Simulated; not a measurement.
## Molecular dynamics of Cl3FGeH2O

Input file:

```yaml
crystal:
  periodic: [false, false, false]
  atoms:
    - { symbol: Ge, position_ang: [0.118271, -0.238559, -0.042115] }
    - { symbol: O, position_ang: [0.112234, -0.0308, 1.91246] }
    - { symbol: H, position_ang: [-0.777605, 0.101506, 2.302305] }
    - { symbol: Cl, position_ang: [1.999108, 0.328317, -0.949835] }
    - { symbol: Cl, position_ang: [-1.137245, 1.568312, -0.308799] }
    - { symbol: Cl, position_ang: [-1.139688, -1.724683, -1.019162] }
    - { symbol: F, position_ang: [1.041306, -1.795687, 0.9492] }
    - { symbol: H, position_ang: [0.59722, -1.103007, 1.839244] }
basis:
  gaussian: { orbitals: def2-SVP }
hamiltonian:
  xc: blyp
  dispersion: d4
md:
  timestep: 0.5
  n_steps: 200
  ensemble: nve
  temperature: 100.0
  initial_velocities: maxwell_boltzmann
  seed: 6960
```

Run as:

```bash
$ dft run input.yaml --threads 4 --pin off --max-ram 5120MiB --backend cpu --events-out ev --progress --plain --runs-dir out
```

It starts at the highest image of a converged band. Of that band: The profile has 2 maxima (images 3, 6) with wells between them (image 5): this band takes more than one step, which may be the mechanism or a detour left from its start path. A vibrational analysis at the climbing image gives one clearly imaginary mode, 575i cm⁻¹: a first-order saddle point.

Output, in part (step lines, the closing report, with atoms numbered from 0):

```
md step     0: t =     0.00 fs  T =   100.0 K  F+E_penalty+E_count = -98864.66376154 eV  E_kin = 0.077556 eV  conserved = -98864.58620554 eV  (27 SCF iters)
md step     1: t =     0.50 fs  T =    98.7 K  F+E_penalty+E_count = -98864.66270534 eV  E_kin = 0.076524 eV  conserved = -98864.58618171 eV  (31 SCF iters)
md step     2: t =     1.00 fs  T =    95.1 K  F+E_penalty+E_count = -98864.65989598 eV  E_kin = 0.073775 eV  conserved = -98864.58612088 eV  (30 SCF iters)
md step     3: t =     1.50 fs  T =    90.5 K  F+E_penalty+E_count = -98864.65626852 eV  E_kin = 0.070219 eV  conserved = -98864.58604978 eV  (31 SCF iters)
md step     4: t =     2.00 fs  T =    86.3 K  F+E_penalty+E_count = -98864.65291032 eV  E_kin = 0.066907 eV  conserved = -98864.58600282 eV  (31 SCF iters)
md step     5: t =     2.50 fs  T =    83.2 K  F+E_penalty+E_count = -98864.65054029 eV  E_kin = 0.064539 eV  conserved = -98864.58600175 eV  (31 SCF iters)
md step     6: t =     3.00 fs  T =    81.4 K  F+E_penalty+E_count = -98864.64917914 eV  E_kin = 0.063137 eV  conserved = -98864.58604234 eV  (32 SCF iters)
md step     7: t =     3.50 fs  T =    80.1 K  F+E_penalty+E_count = -98864.64821101 eV  E_kin = 0.062113 eV  conserved = -98864.58609771 eV  (32 SCF iters)
[... lines left out ...]
Total energy: -98865.06740183 eV, -3633.2242138678 hartree
Atom 0 at    -0.033888    -0.005955    -0.050627 Å, force     0.432362    -0.260675    -0.823369 eV/Å
Atom 1 at     0.135737    -0.261778     1.711538 Å, force     0.089838     0.063567     0.431849 eV/Å
Atom 2 at     0.297834     0.588346     2.180680 Å, force    -0.030039    -0.197288    -0.052110 eV/Å
Atom 3 at     1.961475     0.188680    -0.934969 Å, force    -0.341670     0.185075     0.158699 eV/Å
Atom 4 at    -1.259794     1.748258    -0.413955 Å, force     0.084161     0.047067     0.067199 eV/Å
Atom 5 at    -0.949406    -1.729822    -0.953718 Å, force    -0.146923     0.036272     0.111011 eV/Å
Atom 6 at     1.458847    -2.548105     1.211840 Å, force    -0.323234     1.200610     0.647992 eV/Å
Atom 7 at     1.184061    -1.739299     1.686845 Å, force     0.235505    -1.074627    -0.541272 eV/Å
Dipole moment:    -0.141577     0.621010     0.312671 e Å
```

The steps, from the saved trajectory:

```
time (fs)  T (K)  potential energy less start (eV)  conserved less start (meV/atom)
        0    100                             0.000                             0.00
        3     81                             0.015                             0.02
        6     60                             0.031                             0.03
        9     53                             0.037                             0.01
       12     32                             0.053                             0.03
       15     35                             0.050                             0.03
       18     62                             0.029                             0.00
       21     67                             0.026                             0.03
       24     93                             0.005                             0.02
       27    132                            -0.025                             0.00
       30    140                            -0.030                             0.03
       33    181                            -0.063                             0.01
       36    208                            -0.083                             0.00
       39    236                            -0.106                             0.02
       42    276                            -0.136                             0.02
       45    326                            -0.175                             0.00
       48    360                            -0.202                             0.03
       51    418                            -0.246                            -0.02
       54    435                            -0.260                             0.03
       57    475                            -0.291                            -0.01
       60    492                            -0.304                            -0.01
       63    486                            -0.299                             0.03
       66    510                            -0.318                            -0.02
       69    511                            -0.319                            -0.01
       72    502                            -0.311                             0.04
       75    535                            -0.338                            -0.02
       78    550                            -0.349                            -0.01
       81    557                            -0.354                             0.04
       84    602                            -0.390                            -0.02
       87    615                            -0.399                            -0.01
       90    611                            -0.396                             0.04
       93    639                            -0.418                            -0.02
       96    633                            -0.414                             0.00
       99    618                            -0.402                             0.03
```

The run went to its last step. The conserved energy stayed within 0.042 meV per atom of its start (net change 0.026 meV per atom), so the integration is sound. The kinetic energy rose, since the run started high on the potential surface and went downhill. It ends in pieces (Cl3GeHO + FH), so much of that is their flight and rotation, not heat. A run of 0.1 ps of so small a system gives no equilibrium averages. The orbitals stay closed-shell, which can raise the energy where a bond breaks towards radicals; this wasn't checked here.

Between its relaxed ends the band would form Ge1–F7, O2–H8 and break Ge1–O2, F7–H8. These pairs go: Ge1–F7 2.06 → 3.21 Å, O2–H8 1.18 → 1.81 Å, Ge1–O2 1.97 → 1.79 Å, F7–H8 1.21 → 0.98 Å. In the last frame they stand as before the step (other bonds may differ from the relaxed reactants and products). It ends as Cl3GeHO + FH. Pairs count as bonded within 1.25 times the sum of covalent radii (0.12 Å more for H–H).

Last frame:

```xyz
8
Properties=species:S:1:pos:R:3
Ge -0.034 -0.006 -0.051
O 0.136 -0.262 1.712
H 0.298 0.588 2.181
Cl 1.962 0.189 -0.935
Cl -1.260 1.748 -0.414
Cl -0.949 -1.730 -0.954
F 1.459 -2.548 1.212
H 1.184 -1.739 1.687
```

Time of the run: 2.2 min on 4 threads of AMD EPYC 9R45 96-Core Processor (Zen 5), with other jobs on the host, peak memory 0.21 GiB.
